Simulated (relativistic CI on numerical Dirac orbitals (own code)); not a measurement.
**Sg⁹⁴⁺: computed level list**

These numbers are calculated, not measured: Dirac-Coulomb-Breit CI, KLI orbitals optimised for each configuration, model QED (radiative potential, 1s self-energy scaled to tabulated hydrogen-like ionisation energies), unscaled Slater integrals (own radial code, finite nucleus).

CI space (outside the closed core [Ne]): 3s2, 3s.3p, 3p2, 3s.3d, 3d2, 3p.3d, 3p.4s, 3s.4s, 3d.4s, 3s.4p, 3s.4d, 3s.4f, 3s.5s, 3s.5p, 4s2, 3s.5d, 3s.5f, 3s.5g, 3s.6s, 3s.6p, 3s.6d. Levels of other configurations are missing.

| No. | Configuration | Term | J | E (eV) | % | Landé g | jj configuration (%) |
| --- | --- | --- | --- | --- | --- | --- | --- |
| 1 | 3s2 | 1S | 0 | 0.0 | 99 |  | closed (99) |
| 2 | 3s.3p | 3P° | 0 | 256.0 | 100 |  | 3s 3p1/2 (100) |
| 3 | 3s.3p | 3P° | 1 | 283.1 | 68 | 1.295 | 3s 3p1/2 (100) |
| 4 | 3p2 | 3P | 0 | 604.6 | 67 |  | 3p1/2^2 (99) |
| 5 | 3s.3p | 3P° | 2 | 2499.4 | 100 | 1.466 | 3s 3p3/2 (100) |
| 6 | 3s.3p | 1P° | 1 | 2558.4 | 68 | 1.131 | 3s 3p3/2 (100) |
| 7 | 3p2 | 1D | 2 | 2806.2 | 41 | 1.101 | 3p1/2 3p3/2 (61) |
| 8 | 3p2 | 3P | 1 | 2821.8 | 97 | 1.448 | 3p1/2 3p3/2 (97) |
| 9 | 3s.3d | 3D | 1 | 2835.7 | 98 | 0.496 | 3s 3d3/2 (98) |
| 10 | 3s.3d | 3D | 2 | 2873.5 | 43 | 1.104 | 3s 3d3/2 (61) |
| 11 | 3p.3d | 3F° | 2 | 3106.6 | 75 | 0.730 | 3p1/2 3d3/2 (100) |
| 12 | 3p.3d | 3D° | 1 | 3169.6 | 51 | 0.804 | 3p1/2 3d3/2 (100) |
| 13 | 3s.3d | 3D | 3 | 3266.1 | 100 | 1.302 | 3s 3d5/2 (100) |
| 14 | 3s.3d | 1D | 2 | 3293.0 | 64 | 1.035 | 3s 3d5/2 (99) |
| 15 | 3p.3d | 3P° | 2 | 3572.6 | 48 | 1.262 | 3p1/2 3d5/2 (100) |
| 16 | 3p.3d | 3F° | 3 | 3578.9 | 46 | 1.081 | 3p1/2 3d5/2 (100) |
| 17 | 3p2 | 3P | 2 | 5075.5 | 66 | 1.300 | 3p3/2^2 (100) |
| 18 | 3p2 | 1S | 0 | 5107.6 | 67 |  | 3p3/2^2 (100) |
| 19 | 3p.3d | 3D° | 2 | 5376.1 | 53 | 1.028 | 3p3/2 3d3/2 (100) |
| 20 | 3p.3d | 3F° | 3 | 5390.5 | 52 | 1.043 | 3p3/2 3d3/2 (100) |
| 21 | 3p.3d | 3P° | 1 | 5392.2 | 55 | 1.050 | 3p3/2 3d3/2 (100) |
| 22 | 3p.3d | 3P° | 0 | 5392.6 | 100 |  | 3p3/2 3d3/2 (100) |
| 23 | 3d2 | 3F | 2 | 5694.7 | 69 | 0.760 | 3d3/2^2 (100) |
| 24 | 3d2 | 3P | 0 | 5739.5 | 63 |  | 3d3/2^2 (100) |
| 25 | 3p.3d | 3F° | 4 | 5789.3 | 100 | 1.220 | 3p3/2 3d5/2 (100) |
| 26 | 3p.3d | 1D° | 2 | 5807.3 | 45 | 1.191 | 3p3/2 3d5/2 (100) |
| 27 | 3p.3d | 3D° | 3 | 5834.0 | 68 | 1.200 | 3p3/2 3d5/2 (100) |
| 28 | 3p.3d | 1P° | 1 | 5855.0 | 62 | 1.061 | 3p3/2 3d5/2 (100) |
| 29 | 3d2 | 3F | 3 | 6119.3 | 100 | 1.054 | 3d3/2 3d5/2 (100) |
| 30 | 3d2 | 3P | 2 | 6137.4 | 50 | 1.141 | 3d3/2 3d5/2 (100) |
| 31 | 3d2 | 1G | 4 | 6141.3 | 77 | 1.026 | 3d3/2 3d5/2 (100) |
| 32 | 3d2 | 3P | 1 | 6148.2 | 100 | 1.474 | 3d3/2 3d5/2 (100) |
| 33 | 3d2 | 3F | 4 | 6557.1 | 77 | 1.165 | 3d5/2^2 (100) |
| 34 | 3d2 | 1D | 2 | 6574.7 | 48 | 1.176 | 3d5/2^2 (100) |
| 35 | 3d2 | 1S | 0 | 6617.7 | 63 |  | 3d5/2^2 (100) |
| 36 | 3s.4s | 3S | 1 | 8068.5 | 100 | 1.967 | 3s 4s (100) |
| 37 | 3s.4s | 1S | 0 | 8096.3 | 100 |  | 3s 4s (100) |
| 38 | 3s.4p | 3P° | 0 | 8199.4 | 100 |  | 3s 4p1/2 (100) |
| 39 | 3s.4p | 3P° | 1 | 8201.1 | 67 | 1.299 | 3s 4p1/2 (100) |
| 40 | 3p.4s | 3P° | 0 | 8368.8 | 100 |  | 3p1/2 4s (100) |
| 41 | 3p.4s | 3P° | 1 | 8370.8 | 67 | 1.299 | 3p1/2 4s (100) |
| 42 | 3s.4p | 3P° | 2 | 9108.1 | 100 | 1.476 | 3s 4p3/2 (100) |
| 43 | 3s.4p | 1P° | 1 | 9115.8 | 67 | 1.155 | 3s 4p3/2 (100) |
| 44 | 3s.4d | 3D | 1 | 9230.8 | 100 | 0.489 | 3s 4d3/2 (100) |
| 45 | 3s.4d | 3D | 2 | 9231.7 | 61 | 1.077 | 3s 4d3/2 (100) |
| 46 | 3s.4d | 3D | 3 | 9415.9 | 100 | 1.313 | 3s 4d5/2 (100) |
| 47 | 3s.4d | 1D | 2 | 9418.7 | 61 | 1.054 | 3s 4d5/2 (100) |
| 48 | 3s.4f | 3F° | 2 | 9480.2 | 100 | 0.655 | 3s 4f5/2 (100) |
| 49 | 3s.4f | 3F° | 3 | 9484.4 | 65 | 1.033 | 3s 4f5/2 (99) |
| 50 | 3s.4f | 3F° | 4 | 9560.4 | 100 | 1.231 | 3s 4f7/2 (100) |
| 51 | 3s.4f | 1F° | 3 | 9569.4 | 65 | 1.018 | 3s 4f7/2 (99) |
| 52 | 3p.4s | 3P° | 2 | 10624.6 | 100 | 1.471 | 3p3/2 4s (100) |
| 53 | 3p.4s | 1P° | 1 | 10632.0 | 67 | 1.132 | 3p3/2 4s (100) |
| 54 | 3d.4s | 3D | 1 | 10923.2 | 100 | 0.466 | 3d3/2 4s (100) |
| 55 | 3d.4s | 3D | 2 | 10925.0 | 61 | 1.071 | 3d3/2 4s (100) |
| 56 | 3d.4s | 3D | 3 | 11358.3 | 100 | 1.306 | 3d5/2 4s (100) |
| 57 | 3d.4s | 1D | 2 | 11362.4 | 61 | 1.036 | 3d5/2 4s (100) |
| 58 | 3s.5s | 3S | 1 | 11598.4 | 100 | 1.971 | 3s 5s (100) |
| 59 | 3s.5s | 1S | 0 | 11608.4 | 100 |  | 3s 5s (100) |
| 60 | 3s.5p | 3P° | 0 | 11661.9 | 100 |  | 3s 5p1/2 (100) |
| 61 | 3s.5p | 3P° | 1 | 11662.4 | 67 | 1.304 | 3s 5p1/2 (100) |
| 62 | 3s.5p | 3P° | 2 | 12114.8 | 100 | 1.481 | 3s 5p3/2 (100) |
| 63 | 3s.5p | 1P° | 1 | 12117.6 | 67 | 1.164 | 3s 5p3/2 (100) |
| 64 | 3s.5d | 3D | 1 | 12174.3 | 100 | 0.497 | 3s 5d3/2 (100) |
| 65 | 3s.5d | 3D | 2 | 12174.7 | 61 | 1.082 | 3s 5d3/2 (100) |
| 66 | 3s.5d | 3D | 3 | 12269.4 | 100 | 1.318 | 3s 5d5/2 (100) |
| 67 | 3s.5d | 1D | 2 | 12270.8 | 61 | 1.061 | 3s 5d5/2 (100) |
| 68 | 3s.5f | 3F° | 2 | 12301.2 | 100 | 0.662 | 3s 5f5/2 (100) |
| 69 | 3s.5f | 3F° | 3 | 12302.7 | 63 | 1.036 | 3s 5f5/2 (100) |
| 70 | 3s.5f | 3F° | 4 | 12342.6 | 100 | 1.236 | 3s 5f7/2 (100) |

Energies count from the lowest computed level; ° marks odd parity. Filled j subshells are mostly left out of the jj labels.

The mean weight of the leading LS term, summed over parents, in these 70 levels is 78 %, and that of the leading jj configuration (from the same eigenvectors) 99 %, so jj coupling describes them better and the LS labels are nominal.

At this charge energies of transitions that change n are usually good to better than 1 %, and those within a shell (Δn = 0) to a few per cent.

LS names give the leading component of a level, which can be under half, so a name can repeat, a term be missing and a line seem to break the LS rules.

Timing: the run behind this needed 1.1 s on one thread (processor not recorded).
